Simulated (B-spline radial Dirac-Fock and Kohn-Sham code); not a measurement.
Level of theory: relaxed Dirac-Fock hole states (ΔSCF) with Breit and QED corrections and a finite nucleus; a radial finite-basis atomic code. The model has no electron correlation.

Q: Identify the element and charge state from the binding energies below (tabulated ground configuration; the least bound level is included).

| level | binding energy (eV) |
| --- | --- |
| 1s | 37453.2 |
| 2p1/2 | 5639.4 |
| 2p3/2 | 5262.5 |
| 3p3/2 | 1080.7 |
| 4s | 278.0 |
| 4p3/2 | 204.1 |
| 6s | 9.36 |

A: Ba⁺: Z = 56 with 55 electrons, [Xe] 6s1. The hydrogen-like estimate √(E/Ry) = 52.5 for the K level lies 3.5 below Z (screening lowers it, relativity raises it); the outermost level, at 9.36 eV, fixes the charge.

Q: An atom or ion in its tabulated ground configuration has these computed binding energies (the last is its least bound level). Which is it?

```csv
level,binding energy (eV)
4p1/2,2592.0
4p3/2,1925.8
4d3/2,1551.1
4f5/2,947.7
5p1/2,622.6
6p1/2,90.77
6d,8.44
```

A: Ds: Z = 110 with 110 electrons, [Rn] 5f14 6d9 7s1.
